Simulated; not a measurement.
Reactions of CH7InN2 (`[CH3][In]([NH2])[NH2]`).

Isolated molecules relaxed with PBE0-D4/def2-TZVP; ΔE leaves out vibrations. CCSD(T)/CBS adds triple-zeta CCSD(T) − MP2 to the extrapolated MP2 energy (def2 sets, frozen cores). This one scheme is used for every species. Functionals use def2-TZVPP. B3LYP here is the variant with VWN-RPA as its local correlation; programs differ in this. Elements past krypton have def2 core potentials. For Br, Ge, In, Te outer-core shells are correlated without core-valence functions, which leaves a few kJ/mol of doubt a bond. Scalar relativity is left out up to krypton. One conformer a species, not always the lowest.

```csv
reaction,r2SCAN-D4 (kJ/mol),ωB97X-V (kJ/mol),B3LYP-D4 (kJ/mol),CCSD(T)/CBS(def2) (kJ/mol)
`[CH3][In]([NH2])[NH2]` + `[OH][Zn][SH]` → `C[S][Zn][OH]` + `[NH2][InH][NH2]`,46,45,45,54
`[CH3][In]([NH2])[NH2]` + `F[CH2][GeH3]` → `[CH3][In]([NH2])[GeH3]` + `NCF`,-60,-54,-59,-48
`[CH3][In]([NH2])[NH2]` + `ClC(Br)Br` → `[NH2][In]([NH2])[Cl]` + `CC(Br)Br`,-199,-199,-195,-196
`[CH3][In]([NH2])[NH2]` + HCl → `[NH2][In]([NH2])[Cl]` + CH₄,-151,-148,-149,-143
`[CH3][In]([NH2])[NH2]` + `[SiH3][SiH2][TeH]` → `[CH3][In]([NH2])[SiH2][TeH]` + `N[SiH3]`,-72,-69,-74,-69
`[CH3][In]([NH2])[NH2]` + `COB(F)Cl` → `C[O][In]([CH3])[NH2]` + `NB(F)Cl`,-9,-6,-8,-4
`[CH3][In]([NH2])[NH2]` + `FC(S)[TeH]` → `[CH3][In]([NH2])[TeH]` + `NC(F)S`,-137,-133,-131,-125
`[CH3][In]([NH2])[NH2]` + `CNC` → `C[N](C)[In]([NH2])[NH2]` + CH₄,-19,-17,-20,-23
`[CH3][In]([NH2])[NH2]` + `CC(=S)CF` → `[CH3][In]([NH2])[CH2]F` + `CC(N)=S`,-2,3,-2,17
`[CH3][In]([NH2])[NH2]` + `O[SiH](Cl)Cl` → `CO[SiH](Cl)Cl` + `[NH2][InH][NH2]`,71,65,66,79
```

Largest T1 diagnostic: 0.016, for `CC(N)=S`.

Wall-clock times of runs on species here (2 to 16 atoms): PBE0-D4/def2-TZVPP single point (28 runs), 0.2 to 12 s each on 2 to 4 threads, plus one NVIDIA H100 GPU for 4 of the runs; PBE0-D4/def2-TZVP vibrational analysis (25 runs), 1.5 s to 3.9 min each on 2 to 4 threads, plus one NVIDIA H100 GPU for 5 of the runs. They ran on various AMD EPYC, Arm Neoverse and Intel Xeon processors (where recorded). Some hosts and some GPUs were shared, so the times are rough. The program was a development build.
